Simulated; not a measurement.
Values are calculated unless marked as measured or tabulated.
Species: Es16+. Configuration: [Hg] 5f3. Level of theory: non-relativistic Kohn-Sham, TPSS, spin-polarised, spherical densities, point nucleus; open shells are filled with parallel spins first (spin-orbit coupling, left out, can overturn this in heavy ions); meta-GGA in the generalised Kohn-Sham scheme; relativity is left out, which matters for an element this heavy (a radial shooting solver on a logarithmic mesh with Libxc functionals).

Normalised radial functions P(r) = r R(r), r in bohr:

r	5d down	6s up
0.001373	0.0000	0.0599
0.001816	0.0001	0.0757
0.002403	0.0002	0.0942
0.003179	0.0005	0.1145
0.00424	0.0011	0.1357
0.00561	0.0025	0.1528
0.007423	0.0054	0.1607
0.009901	0.0118	0.1503
0.0131	0.0247	0.1121
0.01733	0.0498	0.0382
0.02312	0.0978	-0.0723
0.03059	0.1775	-0.1881
0.04047	0.2970	-0.2567
0.05355	0.4439	-0.2061
0.07142	0.5652	0.0041
0.0945	0.5408	0.2673
0.125	0.2566	0.3515
0.1668	-0.2861	0.0602
0.2207	-0.7534	-0.3874
0.292	-0.6980	-0.4385
0.3894	0.0660	0.1543
0.5152	1.0074	0.6910
0.6817	1.4059	0.3480
0.902	1.0701	-0.6308
1.203	0.4737	-1.1526
1.592	0.1192	-0.7867
2.106	0.0145	-0.2544
2.809	0.0006	-0.0324
3.717	0.0000	-0.0015

5d down: eigenvalue -436.01 eV, 2 radial nodes at r = 0.145, 0.382 bohr, <r> = 0.722 bohr, 90 % of the charge inside 1.03 bohr. 6s up: eigenvalue -287.42 eV, 5 radial nodes at r = 0.0193, 0.0711, 0.173, 0.367, 0.757 bohr, <r> = 1.22 bohr, 90 % of the charge inside 1.68 bohr.

Cost: the calculation behind this took 0.26 s on one thread (processor not recorded).
